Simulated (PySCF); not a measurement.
Lowest singlet excitation (eV) of eight compounds of closed-shell metals: TDDFT-PBE beside TDDFT-LC-ωPBE, computed with PySCF for isolated molecules in the bases named; differences from unrounded values. The eight are the first of their class met in an unordered collection, after screening for sound electronic states; none was chosen by its value. Each molecule has one DFT geometry for both levels.

```tsv
molecule	basis	TDDFT-LC-ωPBE	TDDFT-PBE	difference
Al(Cl)(OH)(SMe) (CH4AlClOS), SMILES C[S][Al]([OH])[Cl]	def2-SVPD	5.92	4.49	-1.43
Al(H)(OEt)(NH2) (C₂H₈AlNO), SMILES CC[O][AlH][NH2]	def2-SVPD	6.79	5.42	-1.37
CH2F3Ga, SMILES F[C](F)(F)[GaH2]	def2-SVPD	5.48	4.34	-1.14
CH₃AlBrFO, SMILES C[O][Al]([F])[Br]	def2-SVPD	6.96	5.18	-1.77
AlBr₃, SMILES [Br][Al]([Br])[Br]	def2-SVPD	6.45	4.90	-1.55
Al(Me)(NCO)(OH) (C2H4AlNO2), SMILES [CH3][Al]([OH])[N]=C=O	def2-SVPD	6.79	5.80	-0.99
Al(H)(OMe)(SMe) (C2H7AlOS), SMILES C[O][AlH][S]C	def2-SVPD	5.98	4.95	-1.03
AlFH₆Si₂, SMILES [F][Al]([SiH3])[SiH3]	def2-SVPD	4.27	3.70	-0.57
```

TDDFT-PBE lies below TDDFT-LC-ωPBE in 8 and above it in 0 of the eight; the mean signed difference is -1.23 and the largest -1.77 eV.
